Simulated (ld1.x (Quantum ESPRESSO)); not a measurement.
# PBE PAW dataset for potassium, scalar-relativistic all-electron reference.

ld1.x (Quantum ESPRESSO) 7.5 input, shortened:

```
&input
   title='K', zed=19., rel=1, dft='PBE', iswitch=3,
   config='[Ar] 3d-2 4s1 4p0'
 /
 &inputp
   pseudotype=3, lpaw=.true., tm=.true., lloc=-1, rcloc=2.20,
   nlcc=.true., new_core_ps=.true., rcore=1.65,
   which_augfun='PSQ', rmatch_augfun_nc=.true.
 /
5
3S  1  0   2.00   0.00  1.95  2.20  0.0
4S  2  0   1.00   0.00  1.95  2.20  0.0
3P  2  1   6.00   0.00  2.15  2.30  0.0
4P  3  1   0.00   0.00  2.15  2.30  0.0
3D  3  2  -2.00   0.15  1.90  2.15  0.0
 &test
   configts(1)='3s2 3p6 4s1 4p0'
 /
```

All-electron outer shells of the reference configuration (PBE, scalar-relativistic, ld1.x):

```csv
shell,level (eV),outermost node (bohr),outermost maximum (bohr)
2s,-353.41,0.11,0.32
2p,-280.12,–,0.26
3s,-35.34,0.48,1.08
3p,-18.81,0.45,1.15
4s,-2.32,1.59,4.18
4p,-0.80,1.88,5.71
```

Problem. Does the generator finish with these settings?

Solution. Yes, a potential is produced and its reference levels are reproduced.

Problem. Is the overlap operator S = 1 + Σ q|β⟩⟨β| positive definite (Bessel basis up to 400 Ry)?

Solution. No: its lowest eigenvalue is -0.057, in the s channel, so the generalised eigenproblem breaks down once the basis is large enough.

Problem. Tests: 3s2 3p6 4s0 4p0; 3s2 3p6 4s0.5 4p0; 3s2 3p6 4s0 4p1; 3s2 3p5 4s1 4p0; 3s1 3p6 4s1 4p0. Which has the largest error in its energy relative to the reference configuration, and how large is it?

Solution. 3s1 3p6 4s1 4p0, with -16 meV (all-electron minus pseudo) on +41.99 eV.

The ghost test of this file was not conclusive. Its overlap operator is not positive definite in a basis up to 400 Ry (lowest eigenvalue s -0.06), so the file is unfit for use: the generalised eigenproblem breaks down once the basis is large enough, and its test numbers describe a broken file.

Run time: the calculation behind this took 1.4 s of wall time on one thread (processor not recorded).
